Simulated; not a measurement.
Results of a calculation; reference values are marked as such.
The carbon ion C4+, 2 electrons, occupied as 2s2 (not the ground configuration).

Code: a radial shooting solver on a logarithmic mesh with Libxc functionals. Model: Dirac Kohn-Sham, LDA (Slater exchange, Perdew-Wang correlation), spin-unpolarised, spherical densities, finite nucleus; Fermi nuclear charge, rms radius 2.4702 fm.

Energy parts (hartree):
total: -8.15229
kinetic: 8.09669
electron-nucleus: -17.08442
Hartree: 1.72961
exchange-correlation: -0.89417

Orbitals (lengths in bohr, moments of r in powers of bohr):
orbital,occ.,eigenvalue (hartree),<r^2>,<1/r>,small-component weight
2s1/2,2,-3.34951,1.275,1.424,1.08e-04

The highest occupied level is 2s1/2 at -91.145 eV. The density falls to 0.001 e/bohr^3 at r = 2.29 bohr.

The calculation behind this took 0.02 s (wall time) on one thread (processor not recorded).
